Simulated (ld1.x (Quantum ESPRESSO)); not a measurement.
**What one change does to a pseudopotential (Md, TM)**

- Element: Md
- Generator: ld1.x (Quantum ESPRESSO) 7.5
- Type: norm-conserving Troullier–Martins (Kleinman–Bylander form)
- Functional: PBE
- Relativity: scalar-relativistic
- Frozen core: [Rn]
- Valence charge: 15
- Reference configuration: 5f13 6d0 7s2 7p0
- Partial waves: 7s (bound): rc 3.25 bohr; 7p (bound, empty): rc 4.20 bohr; 6d (bound, empty): rc 2.90 bohr; 5f (bound): rc 1.25 bohr
- Local potential: all-electron potential smoothed inside 4.10 bohr (lloc = -1)
- Core correction: Bessel-smoothed model core inside 0.70 bohr

All-electron outer shells of the reference configuration (PBE, scalar-relativistic, ld1.x):

| shell | level (eV) | outermost node (bohr) | outermost maximum (bohr) |
| --- | --- | --- | --- |
| 6s | -62.01 | 0.65 | 1.12 |
| 6p | -25.26 | 0.75 | 1.38 |
| 5f | -5.39 | 0.36 | 0.81 |
| 7s | -4.09 | 1.47 | 3.15 |
| 7p | -0.81 | 1.97 | 5.07 |
| 6d | -0.37 | 0.89 | 2.48 |

Change: local potential all-electron potential smoothed inside 2.50 bohr (lloc = -1).

Cutoffs: the cutoffs (Ry, on a coarse ladder) from which the occupation-weighted sum of valence levels, in a spherical-Bessel basis at the reference potential, stays within 10 and 1 mRy of its value at 400 Ry; they do not see the model core or the augmentation charge, which bear on the density cutoff. Errors are all-electron minus pseudo energies relative to the spin-unpolarised reference configuration.

Problem. Predict the effect on cutoff, ghosts and configuration errors.

Solution. The potential gets neither clearly harder nor softer (180 Ry and 260 Ry → 180 Ry and 260 Ry); a bound ghost appears in s, which as a rule spoils a file; the number of tests that count goes from 6 to 7; of the 6 tests that both files solve, the error grows in 0 and shrinks in 3 by more than 15 % and 0.3 meV (median size 67.0 → 60.2 meV); the range in which the p phases agree narrows (upper end 1.9 → 0.0); the range in which the f phases agree widens (upper end 0.3 → 2.2). In the separable form a ghost depends on how the local part lies against the semilocal potential of the channel, so the choice of the local part can create or remove one.

```tsv
quantity	base	changed
cutoff, loose	180 Ry	180 Ry
cutoff, tight	260 Ry	260 Ry
bound ghosts	none	s
tests counted (converged, no solver errors)	6 of 7	7 of 7
error for 5f13 6d0 7s1 7p0, meV [ΔE 6.81 eV]	-19	-17
error for 5f13 6d0 7s0 7p0, meV [ΔE 19.59 eV]	-101	-94
error for 5f12 6d0 7s0 7p0, meV [ΔE 47.55 eV]	-1840	-1087
error for 5f13 6d1 7s0 7p0, meV [ΔE 10.43 eV]	-33	-27
error for 5f13 6d1 7s1 7p0, meV [ΔE 3.70 eV]	-8.8	-8.2
error for 5f14 6d0 7s0 7p0, meV [ΔE 6.13 eV]	-1080	-548
s: phases at 4.55 bohr within 0.05 rad from the reference energy up to (Ry; the scan ends near 5)	1.0	1.0
p: phases at 4.55 bohr within 0.05 rad from the reference energy up to (Ry; the scan ends near 5)	1.9	0.0
d: phases at 4.55 bohr within 0.05 rad from the reference energy up to (Ry; the scan ends near 5)	0.6	0.9
f: phases at 4.55 bohr within 0.05 rad from the reference energy up to (Ry; the scan ends near 5)	0.3	2.2
```

Base: Tests not counted: 5f13 6d0 7s1.5 7p0 (solver errors, printed error -4.6 meV). These tests converged, but a pseudo level misses the all-electron one widely, so the file describes the atom poorly there or has found another state: 5f12 6d0 7s0 7p0: 5f by 3.4 eV (a node warning on the way); 5f14 6d0 7s0 7p0: 5f by 1.7 eV. A true bound ghost makes a file unfit for plane-wave use even where its test errors are small: the radial tests pick states by their node count and pass the ghost by.

Cost: of two timed runs behind this, the shorter took 2.5 s of wall time and the longer 3.6 s, on one thread (processor not recorded).
